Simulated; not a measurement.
Program: an electronic-structure code.

input.yaml

```yaml
crystal:
  lattice:
    - [0.0, 5.43, 5.43]
    - [5.43, 0.0, 5.43]
    - [5.43, 5.43, 0.0]
  atoms:
    - { symbol: Si, position: [0.01819278, 0.01808106, -0.03990635] }
    - { symbol: Si, position: [0.13106543, 0.13087955, 0.1084825] }
    - { symbol: Si, position: [-0.02547258, -0.02573014, 0.47581638] }
    - { symbol: Si, position: [0.10204524, 0.10214434, 0.60152291] }
    - { symbol: Si, position: [0.00373763, 0.50202827, 0.00365241] }
    - { symbol: Si, position: [0.13364522, 0.62382069, 0.12407737] }
    - { symbol: Si, position: [0.01779846, 0.46073356, 0.51814273] }
    - { symbol: Si, position: [0.13155226, 0.60710563, 0.63244467] }
    - { symbol: Si, position: [0.50220175, 0.00359625, 0.0035519] }
    - { symbol: Si, position: [0.62380914, 0.13362562, 0.12399984] }
    - { symbol: Si, position: [0.46063365, 0.01776596, 0.51822082] }
    - { symbol: Si, position: [0.60733234, 0.13128891, 0.63236655] }
    - { symbol: Si, position: [0.50844682, 0.5083964, 0.00855675] }
    - { symbol: Si, position: [0.63236671, 0.63224881, 0.13293345] }
    - { symbol: Si, position: [0.50282131, 0.502548, 0.50439073] }
    - { symbol: Si, position: [0.62424633, 0.62418025, 0.6336224] }
    - { symbol: Si, position: [0.83727361, 0.83751162, 0.33611145] }
basis:
  ecutwfc: 420.0
kpoints:
  mp_grid: { grid: [2, 2, 2] }
hamiltonian:
  xc: pbe
  pseudopotentials: { kind: paw, paw: { folder: soft_1 } }
scf:
  occupations: { method: fermi_dirac, width: 0.02 }
  lower_state_search: "off"
  max_iter: 51
neb:
  images: 0
  f_tol: 0.05
  initial_path: linear
  max_iterations: 8
  optimiser: fire
  final_atoms:
    - { symbol: Si, position: [-0.00693741, -0.00719429, 0.02246762] }
    - { symbol: Si, position: [0.12302425, 0.12261068, 0.134152] }
    - { symbol: Si, position: [0.00140679, 0.00137435, 0.50629032] }
    - { symbol: Si, position: [0.1169446, 0.11683813, 0.64980812] }
    - { symbol: Si, position: [0.01856247, 0.49378089, -0.00496734] }
    - { symbol: Si, position: [0.12362105, 0.62134371, 0.13363613] }
    - { symbol: Si, position: [0.00147971, 0.49135988, 0.50581003] }
    - { symbol: Si, position: [0.16487656, 0.60707319, 0.62074565] }
    - { symbol: Si, position: [0.49418953, 0.01813631, -0.00509332] }
    - { symbol: Si, position: [0.62160686, 0.12334299, 0.13351755] }
    - { symbol: Si, position: [0.49146547, 0.00147291, 0.50568739] }
    - { symbol: Si, position: [0.60711973, 0.16483997, 0.62064762] }
    - { symbol: Si, position: [0.49482405, 0.4945555, -0.00556888] }
    - { symbol: Si, position: [0.65134396, 0.65089304, 0.0488729] }
    - { symbol: Si, position: [0.52328879, 0.52329752, 0.43013656] }
    - { symbol: Si, position: [0.60751961, 0.60756189, 0.62027834] }
    - { symbol: Si, position: [0.78873418, 0.78862966, 0.63453746] }
  order_check: true
```

Launched with:

```bash
$ dft run input.yaml --threads 1 --pin off --max-ram 3072MiB --backend cpu --events-out ev --progress --plain --runs-dir out
```

Problem. What does the program answer?

Solution. The input was rejected before any iteration.

```
Error: invalid value for `neb.images`: must be ≥ 1; got 0
```

Time and hardware: a run of the PBE path search behind this (17 atoms in its input) lasted 0.02 s of wall time on one thread of Arm Neoverse V2. The host was shared with other jobs. The program was a development build.
